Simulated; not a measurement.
Here is a job for the program on OCS with its C–S bond stretched to 2.2 times its length.
Input:
```yaml
crystal:
  periodic: [false, false, false]
  atoms:
    - {symbol: O, position_ang: [-0.00000000, -0.00000000, -1.66686897]}
    - {symbol: C, position_ang: [-0.00000000, -0.00000000, -0.51282480]}
    - {symbol: S, position_ang: [0.00000000, 0.00000000, 2.87202610]}
basis:
  gaussian:
    orbitals: 3-21G.json
hamiltonian:
  xc: b3lyp
scf: {lower_state_search: standard}
magnetization: {spin_polarized: true}
```
The basis file holds 3-21G in the JSON format of the Basis Set Exchange.

### Question
What does this run give for the <S^2>, total energy, number of basis functions?

### Answer

| Property | Value |
|---|---|
| <S^2> | 0.996 |
| total energy | -508.8215 Eh |
| number of basis functions | 31 |

The run has 15 spin-up and 15 spin-down electrons and ends in a broken-symmetry state, a mix of singlet and triplet. A pure singlet would have <S^2> = 0.
